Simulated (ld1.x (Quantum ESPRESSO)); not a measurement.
# polonium (Po): one change to a TM semilocal potential, before and after

Po (Z = 84), norm-conserving Troullier–Martins (semilocal form), made with ld1.x (Quantum ESPRESSO) 7.5 (PBEsol, non-relativistic). Core [Xe] 4f14, reference 5d10 6s2 6p3 (charge +1). Waves: 6s (bound): rc 1.75 bohr; 6p (bound): rc 2.45 bohr; 5d (bound): rc 1.10 bohr. Local part: the d channel. Core correction: none.

All-electron outer shells of the reference configuration (PBEsol, non-relativistic, ld1.x):

```csv
shell,level (eV),outermost node (bohr),outermost maximum (bohr)
5p,-107.81,0.49,0.88
5d,-46.00,0.50,0.99
6s,-20.97,1.07,2.00
6p,-13.02,1.15,2.30
```

Change: all radii scaled by about 1.22 (s 2.14, p 3.00, d 1.34 bohr).

Cutoffs: the cutoffs (Ry, on a coarse ladder) from which the occupation-weighted sum of valence levels, in a spherical-Bessel basis at the reference potential, stays within 10 and 1 mRy of its value at 400 Ry; they do not see the model core or the augmentation charge, which bear on the density cutoff. Errors are all-electron minus pseudo energies relative to the spin-unpolarised reference configuration.

Q: What does the change do?

A: The potential gets softer (100 Ry and 160 Ry → 80 Ry and 110 Ry); of the 7 tests that both files solve, the error grows in 3 and shrinks in 4 by more than 15 % and 0.3 meV (median size 3.2 → 5.2 meV); neither file shows a bound ghost. A larger radius leaves more room for a smooth pseudo-wave, so fewer plane waves are needed. A semilocal file is local in each channel, so a ghost entry of none says nothing of the separable form that plane-wave codes build from it.

| quantity | base | changed |
| --- | --- | --- |
| cutoff, loose | 100 Ry | 80 Ry |
| cutoff, tight | 160 Ry | 110 Ry |
| loose cutoff by channel (10 mRy a level) | s 21 Ry, p 10 Ry, d 50 Ry | s 18 Ry, p 8 Ry, d 50 Ry |
| bound ghosts | none | none |
| error for 5d10 6s2 6p4, meV [ΔE -9.33 eV] | +1.9 | +3.3 |
| error for 5d10 6s2 6p2, meV [ΔE 16.97 eV] | +3.2 | +2.1 |
| error for 5d10 6s2 6p1, meV [ΔE 42.23 eV] | +14 | -1.4 |
| error for 5d10 6s0 6p6, meV [ΔE 5.84 eV] | -15 | +9.2 |
| error for 5d10 6s1 6p4, meV [ΔE 8.00 eV] | -2.0 | +5.2 |
| error for 5d10 6s2 6p4.3, meV [ΔE -10.77 eV] | +2.9 | +5.4 |
| error for 5d9 6s2 6p5, meV [ΔE 24.45 eV] | -235 | -172 |

Of two timed runs behind this, the shorter needed 2.5 s of wall time and the longer 2.7 s, on one thread (processor not recorded).
